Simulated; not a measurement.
Np, 93 electrons, occupied as [Rn] 5f4 6d1 7s2. Method: scalar-relativistic Kohn-Sham, SCAN, spin-polarised, spherical densities, finite nucleus; open shells are filled with parallel spins first (spin-orbit coupling, left out, can overturn this in heavy ions); meta-GGA in the generalised Kohn-Sham scheme; Fermi nuclear charge, rms radius 5.7436 fm; computed with a radial shooting solver on a logarithmic mesh with Libxc functionals.

Radial electron density D(r) = 4 pi r^2 rho(r):

r (bohr),D(r) (e/bohr),spin D(r)
0.000869,19.44,0.000171
0.001206,29.60,0.000256
0.001661,43.52,0.000366
0.002288,61.89,0.000496
0.003176,84.68,0.000623
0.004373,108.0,0.000676
0.006023,127.0,0.000542
0.008361,134.9,0.0000518
0.01151,128.6,-0.000859
0.01586,118.7,-0.00200
0.02201,127.4,-0.00270
0.03031,161.2,-0.00189
0.04174,183.5,0.00126
0.05795,160.1,0.00975
0.0798,147.0,0.0409
0.1099,175.4,0.157
0.1526,145.8,0.453
0.2101,108.5,0.781
0.2893,128.1,0.599
0.4016,81.94,0.0131
0.5531,43.62,0.579
0.7617,35.78,2.47
1.049,19.51,3.34
1.456,11.09,2.47
2.005,5.658,1.36
2.762,2.111,0.730
3.834,0.9406,0.255
5.279,0.3691,0.0223
7.27,0.06703,-0.00989
10.09,0.003974,-0.00126

D(r) has 4 maxima, at r = 0.00843, 0.0417, 0.116, 0.287 bohr, and minima at 0.0170, 0.0737, 0.205 bohr, inside which lie 1.84, 10.84, 30.09 electrons.

Timing: the calculation behind this took 1.8 s on one thread (processor not recorded).
